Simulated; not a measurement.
The numbers below are computed, except where a source is named.
Species: the radium ion Ra28+. Configuration: [Kr] 4d10 4f14.

Code: a radial shooting solver on a logarithmic mesh with Libxc functionals. Model: Dirac Kohn-Sham, PBE, spin-unpolarised, spherical densities, finite nucleus; Fermi nuclear charge, rms radius 5.7211 fm.

Energy parts (eV):
| part | energy |
|---|---|
| total | -671908.21 |
| kinetic | 805062.25 |
| electron-nucleus | -1670695.08 |
| Hartree | 204951.44 |
| exchange-correlation | -11226.82 |

Orbitals (lengths in bohr, moments of r in powers of bohr):
| orbital | occ. | eigenvalue (eV) | <r^2> |
|---|---|---|---|
| 1s1/2 | 2 | -104699.1 | 0.0002964 |
| 2s1/2 | 2 | -19858.04 | 0.004395 |
| 2p1/2 | 2 | -19166.99 | 0.003053 |
| 2p3/2 | 4 | -16088.71 | 0.004222 |
| 3s1/2 | 2 | -5489.377 | 0.02836 |
| 3p1/2 | 2 | -5172.623 | 0.02556 |
| 3p3/2 | 4 | -4469.719 | 0.03172 |
| 3d3/2 | 4 | -3955.563 | 0.02391 |
| 3d5/2 | 6 | -3809.366 | 0.02556 |
| 4s1/2 | 2 | -1894.509 | 0.1312 |
| 4p1/2 | 2 | -1752.563 | 0.1311 |
| 4p3/2 | 4 | -1569.649 | 0.1579 |
| 4d3/2 | 4 | -1339.460 | 0.1572 |
| 4d5/2 | 6 | -1304.777 | 0.1654 |
| 4f5/2 | 6 | -1003.209 | 0.1562 |
| 4f7/2 | 8 | -994.1947 | 0.1599 |

The highest occupied level is 4f7/2 at -994.19 eV. The electron density at the nucleus is 4.425e+06 e/bohr^3. The density falls to 0.001 e/bohr^3 at r = 1.21 bohr. For comparison, the ionisation energy in NIST's Atomic Spectra Database is 970 eV (theoretical). In exact Kohn-Sham theory the highest level is minus the ionisation energy, but local and semilocal functionals leave it too shallow, through self-interaction and a potential that decays too fast; potentials with the right tail come closer. Summed over all electrons, <r^2> = 5.510 bohr^2, which gives a Langevin (diamagnetic) susceptibility term of -4.36 x 10^-6 cm^3/mol.

The run behind this needed 0.17 s on one thread (processor not recorded).
